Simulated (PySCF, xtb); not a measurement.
ethynylcyclobutane (C6H8), SMILES C#CC1CCC1.

Harmonic wavenumbers (cm⁻¹) from GFN2-xTB (xtb) at its own minimum, in rising order: 75, 160, 207, 447, 453, 629, 661, 670, 799, 820, 892, 985, 1035, 1039, 1064, 1101, 1123, 1185, 1191, 1209, 1245, 1247, 1260, 1308, 1472, 1472, 1493, 2285, 2945, 2998, 3006, 3014, 3018, 3023, 3025, 3397.

### Question
What does PySCF with PBE-D3(BJ)/def2-SVP give at its own minimum? (Estimate from the structure and the level; the computed values follow.)

### Answer
123, 168, 246, 500, 502, 569, 633, 643, 734, 766, 870, 924, 936, 957, 1004, 1072, 1080, 1159, 1188, 1190, 1202, 1222, 1228, 1305, 1398, 1406, 1434, 2159, 2976, 2997, 3002, 3005, 3055, 3069, 3075, 3409. Paired by order, the mean absolute difference is 41 cm⁻¹ and the zero-point energies are 74.3 and 73.2 kcal/mol.
